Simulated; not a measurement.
Effect of the nuclear size on neutral thorium, [Rn] 6d2 7s2. Method: Dirac Kohn-Sham, LDA (Slater exchange, Perdew-Wang correlation), spin-unpolarised, spherical densities, finite nucleus; open shells are shared between the two j in proportion to 2j + 1; Fermi nuclear charge, rms radius 5.7848 fm; computed with a radial shooting solver on a logarithmic mesh with Libxc functionals. The rms radius is varied about that value; shifts are against it.

rms radius (fm)  total energy shift (eV)  density at nucleus (e/bohr^3)  1s1/2 shift (meV)  2s1/2 shift (meV)  6s1/2 shift (meV)  6p1/2 shift (meV)  7s1/2 shift (meV)  6d5/2 shift (meV)  7p1/2 (empty) shift (meV)
5.0096                             -75.4                      5.612e+06             -29400              -4840              -13.4               1.14              -1.20               1.09                      0.442
5.4319                             -34.9                      5.373e+06             -13600              -2240              -6.22              0.526             -0.555              0.504                      0.205
5.7848                                 0                      5.194e+06              0.000              0.000              0.000              0.000              0.000              0.000                      0.000
6.317                               54.6                      4.954e+06              21300               3510               9.71             -0.819              0.867             -0.788                     -0.319
6.7971                               106                      4.762e+06              41200               6790               18.8              -1.58               1.68              -1.53                     -0.618

Slopes of the eigenvalues against <r^2> in GHz/fm^2, as finite differences over the two radii next to the reference (eigenvalue slopes, not the field-shift constants of lines): 1s1/2 811000, 2s1/2 134000, 6s1/2 370, 6p1/2 -31.3, 7s1/2 33.1, 6d5/2 -30.1, 7p1/2 (empty) -12.2.

Timing: 5 timed runs behind this needed 0.16 s of wall time each, on one thread (processor not recorded).
